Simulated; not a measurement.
`CN(C)B[SiH3]` + `COB(N)S` → `NB(S)O[SiH3]` + `CBN(C)C`  (redistribution)

Computed with an electronic-structure code on PBE0-D4/def2-TZVP structures; ΔE is electronic, products minus reactants. CCSD(T)/CBS adds triple-zeta CCSD(T) − MP2 to the extrapolated MP2 energy (def2 sets, frozen cores). Functionals use def2-TZVPP. One conformer a species, not always the lowest.

Problem. Is it downhill or uphill in electronic energy at CCSD(T)/CBS, and by how much? (Best estimate.)

Solution. The calculation gave: Downhill: ΔE = -201.0 kJ/mol.

Problem. What do these levels give: PBE-D4, r2SCAN-D4, ωB97M-V, B2PLYP, PBE, r2SCAN, PBE0, MP2/def2-TZVPP, CCSD/def2-TZVPP, CCSD(T)/def2-TZVPP, SCS-MP2/def2-QZVPP, MP2/CBS(def2)? (An estimate is asked.)

Solution. The calculation gave: PBE-D4 -176.1, r2SCAN-D4 -195.6, ωB97M-V -201.3, B2PLYP -202.1, PBE -176.2, r2SCAN -195.7, PBE0 -186.7, MP2/def2-TZVPP -209.8, CCSD/def2-TZVPP -201.4, CCSD(T)/def2-TZVPP -197.4, SCS-MP2/def2-QZVPP -209.8, MP2/CBS(def2) -213.4 kJ/mol.

Largest T1 diagnostic among the species: 0.013.

In def2-TZVPP, CCSD(T) changes the Hartree–Fock value by +20.1 kJ/mol (the triples alone add +3.9 kJ/mol) and MP2 changes it by +7.8 kJ/mol. From PBE to PBE0 (25 % exact exchange), in def2-TZVPP and without D4, ΔE moves by −10.4 kJ/mol.

Wall-clock times of runs on species here: PBE0-D4/def2-TZVP vibrational analysis (3 runs), 53 s to 2.3 min each. They ran on 2 to 4 threads of AMD EPYC 7R13 or Arm Neoverse V1 (where recorded), plus one NVIDIA H100 GPU for 2 of the runs. Some shared hosts and GPUs; development build.
